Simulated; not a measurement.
All-electron atom: Db9+ in [Rn] 5f9.75 6d0.25 (fractional occupations, a model configuration). Method: non-relativistic Kohn-Sham, LDA (Slater exchange, Perdew-Zunger correlation), spin-polarised, spherical densities, point nucleus; open shells are filled with parallel spins first (spin-orbit coupling, left out, can overturn this in heavy ions); relativity is left out, which matters for an element this heavy; computed with a radial shooting solver on a logarithmic mesh with Libxc functionals.

Normalised radial functions P(r) = r R(r), r in bohr:

r           5f up    6d up
0.002064   0.0000   0.0001
0.002753   0.0000   0.0002
0.003701   0.0000   0.0004
0.004936   0.0000   0.0010
0.006637   0.0001   0.0022
0.008852   0.0002   0.0049
0.0119     0.0006   0.0107
0.01587    0.0017   0.0221
0.02134    0.0049   0.0444
0.02846    0.0129   0.0822
0.03827    0.0334   0.1414
0.05104    0.0783   0.2118
0.06862    0.1709   0.2649
0.09153    0.3243   0.2367
0.1231     0.5337   0.0673
0.1641     0.7001  -0.1972
0.2207     0.6563  -0.3653
0.2943     0.2576  -0.1958
0.3957    -0.4468   0.2640
0.5278    -1.0708   0.5391
0.7096    -1.2654   0.2333
0.9464    -0.9922  -0.4519
1.272     -0.5335  -0.9474
1.697     -0.1953  -0.8758
2.282     -0.0410  -0.4489
3.043     -0.0045  -0.1242
4.091     -0.0002  -0.0147

5f up: eigenvalue -184.19 eV, 1 radial node at r = 0.331 bohr, <r> = 0.778 bohr, 90 % of the charge inside 1.16 bohr. 6d up: eigenvalue -116.22 eV, 3 radial nodes at r = 0.133, 0.337, 0.788 bohr, <r> = 1.51 bohr, 90 % of the charge inside 2.13 bohr.

Timing: the run behind this took 0.23 s on one thread (processor not recorded).
